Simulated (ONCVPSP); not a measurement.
## An all-electron radial function and its pseudo partner (Ac (Z = 89))

Columns: radius, all-electron u(r) and pseudo u(r) of the 6d shell (level -2.52 eV) of actinium in the configuration [Xe] 4f14 5d10 6s2 6p6 6d1 7s1.75 7p0.25; PBEsol, scalar-relativistic, ONCV scheme, ONCVPSP 4.0.1.

```json
{"r (bohr)": "0.185", "all-electron": "0.0500", "pseudo": "0.0011"}
{"r (bohr)": "0.370", "all-electron": "0.0980", "pseudo": "0.0085"}
{"r (bohr)": "0.555", "all-electron": "-0.1552", "pseudo": "0.0273"}
{"r (bohr)": "0.740", "all-electron": "-0.2565", "pseudo": "0.0603"}
{"r (bohr)": "0.925", "all-electron": "-0.1933", "pseudo": "0.1085"}
{"r (bohr)": "1.110", "all-electron": "-0.0518", "pseudo": "0.1701"}
{"r (bohr)": "1.295", "all-electron": "0.1050", "pseudo": "0.2411"}
{"r (bohr)": "1.480", "all-electron": "0.2465", "pseudo": "0.3157"}
{"r (bohr)": "1.665", "all-electron": "0.3613", "pseudo": "0.3878"}
{"r (bohr)": "1.850", "all-electron": "0.4475", "pseudo": "0.4521"}
{"r (bohr)": "2.035", "all-electron": "0.5079", "pseudo": "0.5049"}
{"r (bohr)": "2.220", "all-electron": "0.5465", "pseudo": "0.5438"}
{"r (bohr)": "2.405", "all-electron": "0.5678", "pseudo": "0.5676"}
{"r (bohr)": "2.590", "all-electron": "0.5757", "pseudo": "0.5772"}
{"r (bohr)": "2.775", "all-electron": "0.5738", "pseudo": "0.5752"}
{"r (bohr)": "2.960", "all-electron": "0.5648", "pseudo": "0.5653"}
{"r (bohr)": "3.145", "all-electron": "0.5507", "pseudo": "0.5508"}
{"r (bohr)": "3.330", "all-electron": "0.5333", "pseudo": "0.5332"}
{"r (bohr)": "3.515", "all-electron": "0.5135", "pseudo": "0.5135"}
{"r (bohr)": "3.700", "all-electron": "0.4922", "pseudo": "0.4922"}
{"r (bohr)": "3.885", "all-electron": "0.4700", "pseudo": "0.4700"}
{"r (bohr)": "4.070", "all-electron": "0.4473", "pseudo": "0.4473"}
{"r (bohr)": "4.255", "all-electron": "0.4245", "pseudo": "0.4245"}
{"r (bohr)": "4.440", "all-electron": "0.4018", "pseudo": "0.4018"}
{"r (bohr)": "4.625", "all-electron": "0.3795", "pseudo": "0.3795"}
{"r (bohr)": "4.810", "all-electron": "0.3576", "pseudo": "0.3576"}
```

Q: How many radial nodes do the two functions have?

A: The all-electron 6d function has n − l − 1 = 3 (the table is too coarse to show those close to the nucleus); the pseudo-wave has 0, since the states of the same l below it are removed with the core.

Q: At about which radius was the pseudo-wave matched?

A: 3.40 bohr. The columns agree to 0.0005 from 3.15 bohr on; several derivatives are matched, so the curves merge somewhat inside the radius.

Q: Is the pseudo-wave norm-conserving?

A: Yes: the ONCV scheme keeps the norm inside the radius equal to the all-electron one, which fixes the energy derivative of the logarithmic derivative at the level.

The ONCVPSP run behind this needed 5.9 s of wall time on one thread (processor not recorded).
